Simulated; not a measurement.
Ionisation ladder of promethium, from Pm XXIII to Pm XLIV. Each ion is in the ground configuration listed by NIST, and IE = E(next ion) - E(this ion). Method: scalar-relativistic Kohn-Sham, LDA (Slater exchange, VWN5 correlation), spin-polarised, spherical densities, finite nucleus; open shells are filled with parallel spins first (spin-orbit coupling, left out, can overturn this in heavy ions); Fermi nuclear charge, rms radius 4.962 fm; computed with a radial shooting solver on a logarithmic mesh with Libxc functionals.

| species | configuration | E (hartree) | IE, Delta-SCF (eV) | -e(HOMO) (eV) | HOMO | <r> HOMO (bohr) | IE, NIST (eV) | kind | error (eV) |
|---|---|---|---|---|---|---|---|---|---|
| Pm XXIII | [Kr] 4d3 | -9806.4605 | 689.64 | 671.00 | 4d up | 0.588 | 689 | theory | +0.6 |
| Pm XXIV | [Kr] 4d2 | -9781.1166 | 727.73 | 708.85 | 4d up | 0.581 | 730 | theory | -2.3 |
| Pm XXV | [Kr] 4d1 | -9754.3732 | 766.25 | 747.17 | 4d up | 0.575 | 767 | theory | -0.7 |
| Pm XXVI | [Kr] | -9726.2138 | 927.93 | 908.59 | 4p | 0.559 | 916 | theory | +11.9 |
| Pm XXVII | [Ar] 3d10 4s2 4p5 | -9692.1132 | 967.40 | 948.08 | 4p down | 0.555 | 956 | theory | +11.4 |
| Pm XXVIII | [Ar] 3d10 4s2 4p4 | -9656.5618 | 1006.6 | 987.51 | 4p down | 0.550 | 998 | theory | +8.6 |
| Pm XXIX | [Ar] 3d10 4s2 4p3 | -9619.5684 | 1056.3 | 1036.3 | 4p up | 0.546 | 1040 | theory | +16.3 |
| Pm XXX | [Ar] 3d10 4s2 4p2 | -9580.7498 | 1097.2 | 1077.2 | 4p up | 0.542 | 1113 | theory | -15.8 |
| Pm XXXI | [Ar] 3d10 4s2 4p1 | -9540.4285 | 1137.8 | 1118.0 | 4p up | 0.537 | 1158 | theory | -20.2 |
| Pm XXXII | [Ar] 3d10 4s2 | -9498.6159 | 1269.1 | 1249.8 | 4s | 0.522 | 1261 | theory | +8.1 |
| Pm XXXIII | [Ar] 3d10 4s1 | -9451.9760 | 1314.7 | 1295.4 | 4s up | 0.518 | 1309 | semi-emp. | +6.0 |
| Pm XXXIV | [Ar] 3d10 | -9403.6611 | 2260.9 | 2214.1 | 3d | 0.229 | 2251 | theory | +9.9 |
| Pm XXXV | [Ar] 3d9 | -9320.5762 | 2357.1 | 2309.7 | 3d down | 0.226 | 2344 | theory | +13.1 |
| Pm XXXVI | [Ar] 3d8 | -9233.9560 | 2454.4 | 2406.5 | 3d down | 0.224 | 2443 | theory | +11.4 |
| Pm XXXVII | [Ar] 3d7 | -9143.7577 | 2552.8 | 2504.4 | 3d down | 0.222 | 2549 | theory | +3.8 |
| Pm XXXVIII | [Ar] 3d6 | -9049.9425 | 2652.2 | 2603.3 | 3d down | 0.220 | 2652 | theory | +0.2 |
| Pm XXXIX | [Ar] 3d5 | -8952.4773 | 2780.4 | 2729.6 | 3d up | 0.217 | 2755 | theory | +25.4 |
| Pm XL | [Ar] 3d4 | -8850.2996 | 2884.7 | 2833.3 | 3d up | 0.215 | 2892 | theory | -7.3 |
| Pm XLI | [Ar] 3d3 | -8744.2903 | 2990.0 | 2938.2 | 3d up | 0.213 | 2997 | theory | -7.0 |
| Pm XLII | [Ar] 3d2 | -8634.4085 | 3096.4 | 3044.1 | 3d up | 0.211 | 3112 | theory | -15.6 |
| Pm XLIII | [Ar] 3d1 | -8520.6174 | 3203.6 | 3150.9 | 3d up | 0.209 | 3219 | theory | -15.4 |
| Pm XLIV | [Ar] | -8402.8864 | 3564.5 | 3518.5 | 3p | 0.235 | 3519 | theory | +45.5 |

Reference values: NIST Atomic Spectra Database (exp. = measured, semi-emp. = semi-empirical, theory = theoretical value adopted there). Errors are taken from the NIST values before rounding. The ionisation energy per charge of the ion left behind rises most, in proportion, at Pm XXXIV ([Ar] 3d10), from 39.840 to 66.496 eV. Open shells are spherical and high-spin; term and fine-structure splittings are not resolved. Spin-orbit splitting is averaged out at the scalar-relativistic level.

Cost: 23 timed runs behind this took 0.13 to 0.23 s of wall time each (median 0.18 s), on one thread (processor not recorded).
